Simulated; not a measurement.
Values are calculated unless marked as measured or tabulated.
Neutral radium, configuration [Rn] 5f1 7p1 (not the ground configuration). Level of theory: Dirac Kohn-Sham, PBE, spin-unpolarised, spherical densities, point nucleus; open shells are shared between the two j in proportion to 2j + 1 (a radial shooting solver on a logarithmic mesh with Libxc functionals).

Normalised radial functions P(r) = r R(r) (large component), r in bohr:

r	5f5/2
0.00344	0.0000
0.004931	0.0000
0.007011	0.0000
0.01005	0.0000
0.0144	0.0001
0.02065	0.0004
0.02959	0.0013
0.04242	0.0040
0.0608	0.0115
0.08714	0.0291
0.1249	0.0622
0.179	0.1056
0.2566	0.1294
0.3678	0.0881
0.523	-0.0293
0.7496	-0.1799
1.074	-0.2841
1.54	-0.3116
2.207	-0.2892
3.164	-0.2518
4.535	-0.2343
6.5	-0.2454
9.316	-0.2323
13.35	-0.1984
19.14	-0.1380
27.43	-0.0546
39.32	-0.0103

5f5/2: eigenvalue -0.294 eV, 1 radial node at r = 0.486 bohr, <r> = 9.42 bohr, 90 % of the charge inside 18.4 bohr.

The calculation behind this took 0.33 s of wall time on one thread of Arm Neoverse V2. The host was shared with other jobs, which can slow a run.
